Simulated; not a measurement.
Worked example: the step energy

An elementary step of CH7Cl3Si2, singlet (CH₆Cl₂Si₂ ([CH3][Si]([SiH3])([Cl])[Cl]) + HCl → CH₄Cl₂Si ([CH3][SiH]([Cl])[Cl]) + SiH₃Cl ([SiH3][Cl]); Si–Si, H–Cl broken or loosened, Si–H, Si–Cl formed or tightened). “Start” and “end” are the PBE0-D4/def2-TZVP structures reached by relaxing down either side of its saddle point, with the molecules still in contact.

Computed with an electronic-structure code (basis: def2-TZVPP and def2-QZVPP); correlated methods freeze the cores.

Energies in eV:

| quantity | end | start |
| --- | --- | --- |
| Hartree–Fock, triple zeta (X = 3) | -54383.40531 | -54382.16780 |
| Hartree–Fock, quadruple zeta (X = 4) | -54384.99635 | -54383.74776 |
| MP2 correlation, X = 3 | -27.29708 | -27.46295 |
| MP2 correlation, X = 4 | -29.77468 | -29.92594 |
| CCSD(T) correlation, X = 3 | -30.95495 | -31.20900 |

(1) Work out the step energy at the basis limit: extrapolate Hartree–Fock as E(X) = E∞ + A exp(−7.88 √X) and the MP2 correlation as E(X) = E∞ + B X^−2.97 (the exponents that Neese and Valeev fitted for def2-TZVPP and QZVPP), then add CCSD(T) − MP2 in triple zeta.

The T1 diagnostic stays at or below 0.012.

## Answers

(1) Each step is linear, so take the differences first (end − start): Hartree–Fock -1.23751 (X = 3) and -1.24859 (X = 4); MP2 correlation 0.16587 and 0.15126; CCSD(T) correlation 0.25405.
Two points give E∞ = E(4) + w [E(4) − E(3)], with w = 1/(exp(7.88 (2 − √3)) − 1) = 0.1377 for Hartree–Fock and w = 1/((4/3)^2.97 − 1) = 0.7407 for the correlation.
Hartree–Fock: -1.24859 + 0.1377 × (-0.01108) = -1.2501 eV.
MP2 correlation: 0.15126 + 0.7407 × (-0.01461) = 0.1404 eV.
CCSD(T) − MP2: 0.25405 − 0.16587 = 0.0882 eV.
Sum: -1.2501 + 0.1404 + 0.0882 = -1.0215 eV, or -23.56 kcal/mol. Plain CCSD(T) in triple zeta gives -0.9835 eV, so the larger basis shifts the result by -0.0380 eV.

Labels in which every atom is bracketed show which atoms are joined, not bond orders.

For scale, one of the runs: CCSD(T)/def2-TZVPP, 339 basis functions, launched by `dft run in.yaml --threads 4 --pin off --events-out ev --progress --plain --max-ram 46080MiB --backend cuda --devices 0, --max-vram 37GiB`. Time: 11 s of wall clock on 4 CPU threads of an AMD EPYC 7R13 and a share of one NVIDIA H100; the host was shared. Peak host memory: 0.88 GiB.
